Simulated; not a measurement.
Trial structure: [disiloxane]+ (intended: bonds 6 H–Si, 2 O–Si), positions of Si1 and O2 exchanged.

```xyz
9

Si    -0.0077    -0.1029    -0.2419
O      1.5671    -0.3166     0.0743
Si    -1.5677     0.3090    -0.0919
H      2.1025    -0.9544    -1.1255
H      2.1532     0.9999     0.3151
H      1.6700    -1.1720     1.2541
H     -2.1096    -0.4178     1.0537
H     -2.1815    -0.0994    -1.3526
H     -1.6264     1.7542     0.1147
```
Charge +1, spin multiplicity 2.

### Question
Where does a relaxation with PBE0/def2-TZVP, unrestricted take it?

### Answer
After 22 energy evaluations the energy has fallen by 362.8 kcal/mol and it rearranges. Against the start: Newly counted as bonds: Si1–H4 (2.44 → 1.49 Å), O2–H5 (1.46 → 0.97 Å), O2–H6 (1.46 → 0.97 Å). The end point (C1): minimum.

Final geometry:
```xyz
9

Si     0.5878    -0.2264    -0.8814
O      1.6783    -0.0228     0.6318
Si    -1.6051     0.3415    -0.1946
H      0.9701    -1.6453    -1.0986
H      1.8409     0.8398     1.0418
H      2.4259    -0.6188     0.7920
H     -2.0129    -0.6335     0.8438
H     -2.3772     0.2383    -1.4523
H     -1.5080     1.7271     0.3176
```

The intended structure (bonds 6 H–Si, 2 O–Si) lies 4.78 kcal/mol higher at this level. At the end point <S²> = 0.75. Bonds are judged by distance (1.2 times the sum of covalent radii, 1.32 for bridging hydrogen, 1.5 where pieces are held stiffly; atoms across a flat four-ring of two O, N, S or halogen bridges, and doubly bridged s-block atoms, are not joined).
